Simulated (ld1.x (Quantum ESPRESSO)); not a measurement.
## How hard is this Ca TM potential?

calcium, norm-conserving Troullier–Martins (Kleinman–Bylander form), made with ld1.x (Quantum ESPRESSO) 7.5 (PBE, scalar-relativistic). Core [Ne], reference 3s2 3p6 3d1 4s1 4p0. Waves: 3s (bound): rc 1.65 bohr; 3p (bound): rc 1.05 bohr; 3d (bound): rc 1.70 bohr. Local part: all-electron potential smoothed inside 1.10 bohr (lloc = -1). Core correction: none.

Occupied shells without a wave of their own: 4s. They enter only through the test configuration that unscreens the potential.

The pseudo-atom Hamiltonian at the reference potential is diagonalised in spherical Bessel functions j_l(qr) that vanish at 20 bohr, with q² up to the cutoff. All-electron valence levels (Ry): 3s -3.2933, 4s -0.2437, 3p -1.9018, 4p -0.0906, 3d -0.0561.

Problem. How do the lowest levels (Ry) of each channel move with the cutoff, and are there ghosts?

Solution.

```tsv
cutoff (Ry)	s #1	s #2	s #3	p #1	p #2	p #3	d #1	d #2	f #1	f #2	Σ f·Δε (mRy)
8	-3.2414	-0.2485	-0.0106	-1.3774	-0.0675	0.0424	0.0101	0.0852	0.0795	0.1976	3323.2
15	-3.2514	-0.2525	-0.0114	-1.8166	-0.0864	0.0334	0.0061	0.0771	0.0795	0.1976	659.5
21	-3.2763	-0.2526	-0.0114	-1.8828	-0.0897	0.0320	-0.0003	0.0669	0.0795	0.1976	206.3
35	-3.2914	-0.2527	-0.0115	-1.8966	-0.0907	0.0316	-0.0270	0.0459	0.0795	0.1976	66.5
50	-3.2922	-0.2540	-0.0117	-1.8993	-0.0907	0.0316	-0.0525	0.0380	0.0795	0.1976	21.6
70	-3.2933	-0.2548	-0.0119	-1.9015	-0.0907	0.0316	-0.0560	0.0372	0.0795	0.1976	2.2
90	-3.2933	-0.2548	-0.0119	-1.9017	-0.0907	0.0316	-0.0560	0.0372	0.0795	0.1976	1.2
120	-3.2934	-0.2548	-0.0119	-1.9018	-0.0908	0.0316	-0.0560	0.0372	0.0795	0.1976	0.4
400	-3.2934	-0.2548	-0.0119	-1.9018	-0.0908	0.0316	-0.0560	0.0372	0.0795	0.1976	0.0
```

Result: no extra level below or beside the all-electron valence levels (s, p, d, f tested); 10 mRy is reached at 60 Ry and 1 mRy at 100 Ry.

Its largest configuration-test error is +757 meV.

Run time: the run behind this took 1.1 s on one thread (processor not recorded).
